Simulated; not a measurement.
Task: Neutral seaborgium: order these configurations by energy. Method: scalar-relativistic Kohn-Sham, PBEsol, spin-polarised, spherical densities, finite nucleus; Fermi nuclear charge, rms radius of each element as measured or else 0.836 A^(1/3) + 0.57 fm; computed with a radial shooting solver on a logarithmic mesh with Libxc functionals. Open shells are filled with parallel spins first. [Rn] 5f14 6d3 7s2 7p1; [Rn] 5f14 6d4 7s1 7p1; [Rn] 5f14 6d4 7s2; [Rn] 5f14 6d5 7s1.

Result: From the lowest, in eV above it: [Rn] 5f14 6d4 7s2 0.000; [Rn] 5f14 6d5 7s1 0.798; [Rn] 5f14 6d3 7s2 7p1 3.631; [Rn] 5f14 6d4 7s1 7p1 3.934.

Run times: 4 timed runs behind this took 0.49 to 6.1 s of wall time each, on one thread (processor not recorded).
